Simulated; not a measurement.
Reactions of C2H8BNSi, SMILES `C=NB(C)[SiH3]`.

Isolated molecules relaxed with PBE0-D4/def2-TZVP; ΔE leaves out vibrations. CCSD(T)/CBS adds triple-zeta CCSD(T) − MP2 to the extrapolated MP2 energy (def2 sets, frozen cores). This one scheme is used for every species. Elements past krypton have def2 core potentials. For As, Ge, In, Sn outer-core shells are correlated without core-valence functions, which leaves a few kJ/mol of doubt a bond. Scalar relativity is left out up to krypton. Each species was taken in one conformer, which may not be the lowest.

```csv
reaction,HF/CBS(def2) (eV)
`C=NB(C)[SiH3]` + `[CH3][InH2]` → `[SiH3][CH2][InH2]` + `C=NBC`,-0.30
`C=NB(C)[SiH3]` + `CN[SiH3]` → `CN([SiH3])[SiH3]` + `C=NBC`,-0.79
`C=NB(C)[SiH3]` + `[SiH3]N[AsH2]` → `CN([SiH3])[AsH2]` + `C=NB[SiH3]`,0.87
`C=NB(C)[SiH3]` + `F[C]1=[CH][GeH2]1` → `[SiH3][C]1=[CH][GeH2]1` + `C=NB(C)F`,-2.72
`C=NB(C)[SiH3]` + `N=CCF` → `FC/C=N\[SiH3]` + `C=NBC`,-0.55
`C=NB(C)[SiH3]` + `C[S][Sn][OH]` → `C[S][Sn][O][SiH3]` + `C=NBC`,-1.54
`C=NB(C)[SiH3]` + `C[NH][AlH][NH2]` → `CNB(C)[SiH3]` + `C=[N][AlH][NH2]`,-0.21
`C=NB(C)[SiH3]` + `N=CO` → `CB[SiH3]` + `C=NC(=N)O`,1.23
`C=NB(C)[SiH3]` + H₂O → `O[SiH3]` + `C=NBC`,-1.30
`C=NB(C)[SiH3]` + `BNC` → `BN(C)[SiH3]` + `C=NBC`,-0.61
```

Task: Give the CCSD(T)/CBS values in the same order. (An estimate is asked.)

Result: The calculation gave: -0.21, -0.65, 0.83, -2.47, -0.32, -1.20, -0.10, 1.48, -0.92, -0.45 eV.

Largest T1 diagnostic: 0.017, for `C=NB[SiH3]`.

Wall-clock times of runs on species here (3 to 15 atoms): PBE0-D4/def2-TZVP relaxation (26 runs), 0.8 to 96 s each on 2 to 4 threads, plus one NVIDIA H100 GPU for one of the runs; PBE0-D4/def2-TZVP vibrational analysis (21 runs), 0.8 s to 4.3 min each on 2 to 4 threads. They ran on various AMD EPYC, Arm Neoverse and Intel Xeon processors (where recorded). Some hosts and some GPUs were shared, and the program was a development build.
